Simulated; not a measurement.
Gas-phase electronic energies from the program, PBE0-D4/def2-TZVP geometries. CCSD(T)/CBS adds triple-zeta CCSD(T) − MP2 to the extrapolated MP2 energy (def2 sets, frozen cores). This one scheme is used for every species. DFT in def2-TZVPP. One conformer a species, not always the lowest.

Reaction (formal exchange of groups at a C–C bond): `O=C(O)C(F)(F)F` + `COBCl` → `FC(F)(F)COBCl` + `O=CO`

```csv
level,ΔE (kJ/mol),difference from CCSD(T)/CBS
PBE-D4,-23.0,6.8
BHLYP-D4,-29.6,0.2
r2SCAN,-23.5,6.3
BHLYP,-28.4,1.4
CAM-B3LYP,-26.5,3.3
RPA@PBE/def2-TZVPP,-28.2,1.6
CCSD(T)/def2-SVP,-27.9,1.9
HF/def2-TZVPP,-31.9,-2.1
MP2/def2-TZVPP,-28.8,1.0
CCSD(T)/def2-TZVPP,-29.2,0.6
CCSD(T)/CBS,-29.8,0
```

Largest T1 diagnostic among the species: 0.016.

From BLYP to BHLYP (50 % exact exchange), in def2-TZVPP and without D4, ΔE moves by −6.2 kJ/mol. Leaving LDA and LC-ωPBE aside and taking each functional with its dispersion term where it has one, the values, not all of them listed here, spread over 7.2 kJ/mol, from BHLYP-D4 to revPBE-D4.

CCSD(T)/CBS has its own doubt, a few kJ/mol and more with outer-core shells, so smaller differences from it don't rank the levels.

Wall-clock times of runs on species here: CCSD(T)/def2-TZVPP single point (4 runs), 11 s to 3.3 min each. They ran on 2 to 4 threads of AMD EPYC or Arm Neoverse V2 (where recorded), plus one NVIDIA H100 GPU for one of the runs. Some shared hosts and GPUs; development build.
